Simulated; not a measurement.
All-electron atom: Cf55+ in [Kr] 4d7.

Method: scalar-relativistic Kohn-Sham, SCAN, spin-polarised, spherical densities, finite nucleus; open shells are filled with parallel spins first (spin-orbit coupling, left out, can overturn this in heavy ions); meta-GGA in the generalised Kohn-Sham scheme; Fermi nuclear charge, rms radius 5.84 fm (estimated from 0.836 A^(1/3) + 0.57 fm); computed with a radial shooting solver on a logarithmic mesh with Libxc functionals.

Energy parts (eV):
part                       energy
total                  -834357.89
kinetic                1020958.67
electron-nucleus      -2007866.99
Hartree                 163689.89
exchange-correlation    -11139.47

Orbitals (lengths in bohr, moments of r in powers of bohr; r(90%) holds 90 % of the orbital's charge):
| orbital | occ. | eigenvalue (eV) | <r^2> | <1/r> | r(90%) | <r> |
|---|---|---|---|---|---|---|
| 1s up | 1 | -138551.4 | 0.0002179 | 138.0 | 0.0231 | 0.01240 |
| 1s down | 1 | -138551.1 | 0.0002179 | 138.0 | 0.0231 | 0.01240 |
| 2s up | 1 | -28955.82 | 0.003223 | 32.62 | 0.0814 | 0.05195 |
| 2s down | 1 | -28952.32 | 0.003223 | 32.62 | 0.0814 | 0.05195 |
| 2p up | 3 | -24037.04 | 0.002988 | 26.22 | 0.0808 | 0.04933 |
| 2p down | 3 | -24033.36 | 0.002988 | 26.22 | 0.0808 | 0.04933 |
| 3s up | 1 | -9576.390 | 0.02030 | 12.07 | 0.195 | 0.1331 |
| 3s down | 1 | -9573.883 | 0.02029 | 12.07 | 0.195 | 0.1331 |
| 3p up | 3 | -8215.542 | 0.02219 | 10.30 | 0.207 | 0.1383 |
| 3p down | 3 | -8212.664 | 0.02217 | 10.30 | 0.206 | 0.1382 |
| 3d up | 5 | -7169.195 | 0.01846 | 9.462 | 0.194 | 0.1260 |
| 3d down | 5 | -7164.819 | 0.01845 | 9.461 | 0.194 | 0.1260 |
| 4s up | 1 | -4339.781 | 0.08227 | 5.681 | 0.383 | 0.2704 |
| 4s down | 1 | -4324.971 | 0.08235 | 5.678 | 0.383 | 0.2705 |
| 4p up | 3 | -3849.715 | 0.09292 | 5.028 | 0.409 | 0.2865 |
| 4p down | 3 | -3835.411 | 0.09307 | 5.023 | 0.409 | 0.2867 |
| 4d up | 5 | -3431.949 | 0.09337 | 4.650 | 0.416 | 0.2857 |
| 4d down | 2 | -3417.721 | 0.09352 | 4.648 | 0.416 | 0.2859 |

The highest occupied level is 4d down at -3417.7 eV. Spin moment in Bohr magnetons: 3. The spin density at the nucleus is 6.00 e/bohr^3 (1s -28.40, 2s -56.22, 3s 53.11, 4s 37.50). For comparison, the ionisation energy in NIST's Atomic Spectra Database is 3424 eV (theoretical). In exact Kohn-Sham theory the highest level is minus the ionisation energy, but local and semilocal functionals leave it too shallow, through self-interaction and a potential that decays too fast; potentials with the right tail come closer. Summed over all electrons, <r^2> = 1.760 bohr^2, which gives a Langevin (diamagnetic) susceptibility term of -1.39 x 10^-6 cm^3/mol.

The calculation behind this needed 0.18 s on one thread (processor not recorded).
